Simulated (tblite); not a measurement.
Compound: C4H4FO2S (doublet state).
Atom-mapped SMILES: `[O:1]=[S:2]1(=[O:3])[CH:4]=[CH:5][C:6]([F:7])[CH2:8]1` (hydrogens: H9 on C4; H10 on C5; H11, H12 on C8)

The geometry is computed with GFN2-xTB (gas phase). This method treats the open shell by occupation alone, without spin polarisation.

**Question.** Give the optimised bond lengths and angles.

**Answer.** 
```tsv
bond	length (Å)
O1=S2, S2=O3	1.434
S2–C4	1.780
C4=C5	1.367
C5–C6	1.379
C6–F7	1.339
C6–C8	1.472
S2–C8	1.847
C4–H9	1.069
C5–H10	1.079
C8–H11, C8–H12	1.090
```

Bonds in one row agree within 0.01 Å and their mean is given. A selection of angles:
```tsv
angle	degrees
O1–S2–O3	117.5
O1–S2–C4	111.3
O1–S2–C8	109.8
C4–S2–C8	95.0
S2–C4–C5	109.2
C4–C5–C6	115.5
C5–C6–F7	121.7
C5–C6–C8	118.7
F7–C6–C8	119.6
S2–C8–C6	101.6
```

Dihedral angles: O1–S2–C4–C5 -114° (anticlinal); S2–C4–C5–C6 0° (synperiplanar); C4–C5–C6–F7 180° (antiperiplanar); C5–C6–C8–S2 0° (synperiplanar); O1–S2–C8–C6 115° (anticlinal).

The C–S distances run from 1.780 Å (S2–C4, drawn single) to 1.847 Å (S2–C8, drawn single), a spread of 0.067 Å. C5 (carbon bonded to 2 C and H) is planar (angles 123.8°, 120.7° and 115.5°, sum 360.0°, 0.00 Å off the plane of its three neighbours). The 5-membered ring S2–C4–C5–C6–C8 has internal angles of 95.0° to 118.7° (sum 540°, against 540° for a flat polygon); it is planar, 0.00 Å rms from its mean plane, widest ring torsion 0°. C6 (carbon bonded to 2 C and F) is planar (angles 121.7°, 119.6° and 118.7°, sum 360.0°, 0.00 Å off the plane of its three neighbours). C4 (carbon bonded to C, S and H) is planar (angles 127.8°, 123.0° and 109.2°, sum 360.0°, 0.00 Å off the plane of its three neighbours). The 3 C–C bonds span 1.367 Å (C4=C5, drawn double in one of several resonance forms) to 1.472 Å (C6–C8, drawn single), a spread of 0.105 Å. S2 (sulfur bonded to 2 C and 2 O) has angles from 95.0° to 117.5°.

Point group: Cs (every atom within 0.08 Å of its image). Its GFN2-xTB frequencies are all real (lowest 36 cm⁻¹).

The run took under 0.1 s wall on one thread of an Arm Neoverse V2, shared host with 96 logical CPUs at a one-minute load of 68. These figures are those of the optimisation.
